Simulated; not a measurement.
All-electron atom: Cs21+ in [Ar] 3d10 4s2 4p4. Method: scalar-relativistic Kohn-Sham, LDA (Slater exchange, Perdew-Wang correlation), spin-polarised, spherical densities, point nucleus; open shells are filled with parallel spins first (spin-orbit coupling, left out, can overturn this in heavy ions); computed with a radial shooting solver on a logarithmic mesh with Libxc functionals.

Local quantities along the radius. ELF = 1/(1 + alpha^2) is the electron localisation function; alpha = (tau - tau_W)/tau_unif compares the Pauli kinetic energy density with that of the uniform gas (summed over spins). tau is taken from the large components.

| r (bohr) | ELF | alpha |
|---|---|---|
| 0.00169 | 0.999 | 0.02443 |
| 0.002148 | 0.999 | 0.02565 |
| 0.002753 | 0.999 | 0.02774 |
| 0.0035 | 0.999 | 0.03090 |
| 0.004485 | 0.999 | 0.03594 |
| 0.005747 | 0.998 | 0.04390 |
| 0.007306 | 0.997 | 0.05641 |
| 0.009362 | 0.994 | 0.07853 |
| 0.012 | 0.986 | 0.1194 |
| 0.01525 | 0.963 | 0.1970 |
| 0.01954 | 0.883 | 0.3646 |
| 0.02504 | 0.665 | 0.7102 |
| 0.03184 | 0.403 | 1.218 |
| 0.0408 | 0.324 | 1.444 |
| 0.05186 | 0.470 | 1.061 |
| 0.06646 | 0.692 | 0.6676 |
| 0.08517 | 0.754 | 0.5711 |
| 0.1083 | 0.597 | 0.8219 |
| 0.1387 | 0.329 | 1.427 |
| 0.1778 | 0.415 | 1.186 |
| 0.226 | 0.702 | 0.6520 |
| 0.2896 | 0.770 | 0.5465 |
| 0.3712 | 0.502 | 0.9956 |
| 0.4718 | 0.213 | 1.924 |
| 0.6046 | 0.582 | 0.8477 |
| 0.7686 | 0.842 | 0.4324 |
| 0.985 | 0.687 | 0.6748 |
| 1.262 | 0.137 | 2.509 |
| 1.605 | 0.003 | 19.39 |
| 2.056 | 0.000 | 410.6 |

On this mesh the ELF has minima near r = 0.041, 0.16, 0.47 bohr, which separate the shells, and maxima near 0.085 (0.75), 0.29 (0.77), 0.77 (0.84).

Timing: the calculation behind this took 0.23 s on one thread of Arm Neoverse N1. The host was shared with other jobs, which can slow a run.
